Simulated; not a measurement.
CH6NPSi can be A, `PN1C[SiH2]1`, or B, `C[SiH]1NP1`.

Calculated with an electronic-structure code (gas phase, PBE0-D4/def2-TZVP geometries, no zero-point term in ΔE). CBS: MP2 limit from def2 TZ/QZ plus the TZ coupled-cluster correction, frozen cores. DFT in def2-TZVPP. B3LYP here is the variant with VWN-RPA as its local correlation; programs differ in this. Each species was taken in one conformer, which may not be the lowest.

A:

Z-matrix (Å, degrees):
```
C
N 1 1.482
Si 1 1.838 2 60.6
H 1 1.089 2 115.0 3 -115.1
H 1 1.092 2 115.5 3 110.1
P 2 1.687 1 130.5 3 -144.9
H 3 1.481 1 119.1 2 105.4
H 3 1.479 1 123.7 2 -99.9
H 6 1.433 2 101.1 1 33.6
H 6 1.426 2 99.5 1 -60.4
```

B:

```xyz
10

C    -0.0361   -1.0389   -1.1257
Si    0.6052    0.2749    0.0154
N    -0.1062    0.3526    1.5803
P    -0.5380    1.9336    0.8538
H     0.4525   -1.9951   -0.9194
H    -1.1118   -1.1596   -0.9886
H     0.1594   -0.7756   -2.1679
H     2.0709    0.4811   -0.0980
H     0.3311    0.3674    2.4877
H    -1.8268    1.5596    0.3624
```

Q: Which isomer does CCSD(T)/CBS put lower? Give the gap. (Estimate.)

A: the program gave: B, by 126.9 kJ/mol.

Q: Give E(B) − E(A) in kJ/mol with PBE0-D4, B2PLYP, CCSD(T)/def2-SVP, PBE-D4, CCSD/def2-TZVPP, B3LYP-D4, HF/def2-TZVPP. (Best estimate.)

A: Computed: PBE0-D4 -129.0, B2PLYP -121.5, CCSD(T)/def2-SVP -105.0, PBE-D4 -130.1, CCSD/def2-TZVPP -119.6, B3LYP-D4 -118.7, HF/def2-TZVPP -104.8. None reverses the order clearly.

Q: Does the order hold for the free energy at 298.15 K (harmonic terms from PBE0-D4)? (Estimate.)

A: Computed: Yes: G(B) − G(A) = -117.5 kJ/mol, for one conformer each.

Largest T1 diagnostic: 0.013.

Leaving LDA and LC-ωPBE aside and taking each functional with its dispersion term where it has one, the values, not all of them listed here, spread over 18.0 kJ/mol, from B97M-V to CAM-B3LYP-D4. At CCSD(T), def2-SVP lies +21.9 kJ/mol from the extrapolated value and def2-TZVPP +4.1 kJ/mol.

Wall times of runs on species here (10 atoms): PBE-D4/def2-TZVPP single point (2 runs), 3.7 to 6.5 s each; LC-wPBE/def2-TZVPP single point (2 runs), 4 to 6.5 s each; CAM-B3LYP-D4/def2-TZVPP single point (2 runs), 5.5 to 8.5 s each; B3LYP-D4/def2-TZVPP single point (2 runs), 7 to 12 s each; PBE0-D4/def2-TZVP relaxation (2 runs), 45 to 75 s each; PBE0-D4/def2-TZVP vibrational analysis (2 runs), 3.1 to 4.8 min each. They ran on 2 threads of Arm Neoverse N1 or Arm Neoverse V1. The hosts were shared with other jobs. The program was a development build.
